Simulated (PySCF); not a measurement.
The PySCF input:
```python
from pyscf import gto, scf, dft

mol = gto.M(
    atom='''
C    -0.982806   -0.640317    0.009182
C     0.008928    0.456806    0.003562
H    -0.514694   -1.629554   -0.005653
H    -1.602347   -0.538696    0.898221
H    -1.628027   -0.524487   -0.859623
O     1.198543    0.474226   -0.013676
''',
    basis='cc-pvdz',
    charge=0,
    spin=1,
    verbose=4,
)

mf = dft.UKS(mol)
mf.xc = 'm062x'
mf = mf.density_fit(auxbasis='def2-universal-jkfit')
mf.kernel()
```

Task: What does this run give for the dipole moment, total energy, number of basis functions, HOMO energy?

Result: 
| Quantity | Result |
|---|---|
| dipole moment | 2.56 D |
| total energy | -153.1193 Eh |
| number of basis functions | 57 |
| HOMO energy | -6.55 eV |

These values belong to the state on which the SCF converged, which isn't shown to be the lowest.
